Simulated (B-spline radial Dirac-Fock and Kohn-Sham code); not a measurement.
**What relativity does to the binding energies of Fr³⁶⁺**

System: Fr³⁶⁺, configuration [Kr] 4d10 4f5.

Both columns are ΔSCF binding energies of the configuration average from a radial atomic solver: non-relativistic Hartree-Fock with a point nucleus, and Dirac-Fock with a finite nucleus and the Coulomb interaction alone, averaged over the two j levels with weights 2j+1.

| shell | Hartree-Fock (eV) | Dirac-Fock (eV) | shift (eV) | shift (%) |
| --- | --- | --- | --- | --- |
| 1s | 91339.1 | 103133.7 | +11794.62 | +12.91 |
| 2s | 16894.5 | 20121.2 | +3226.67 | +19.10 |
| 2p | 16332.5 | 17442.7 | +1110.26 | +6.80 |
| 3s | 5212.1 | 6050.5 | +838.32 | +16.08 |
| 3p | 4943.9 | 5271.0 | +327.08 | +6.62 |
| 3d | 4450.7 | 4435.7 | -14.95 | -0.34 |
| 4s | 2164.0 | 2420.3 | +256.34 | +11.85 |
| 4p | 2039.8 | 2143.3 | +103.48 | +5.07 |
| 4d | 1812.0 | 1815.9 | +3.86 | +0.21 |
| 4f | 1529.7 | 1510.2 | -19.45 | -1.27 |

Relativity binds 1s, 2s, 2p, 3s, 3p, 4s, 4p, 4d more strongly, among those listed most of all 2s in relative terms, and 3d, 4f more weakly, because the contracted s and p shells screen the nucleus better.

Values without a named source are computed, but for edge energies of neutral atoms, which are taken from tables.
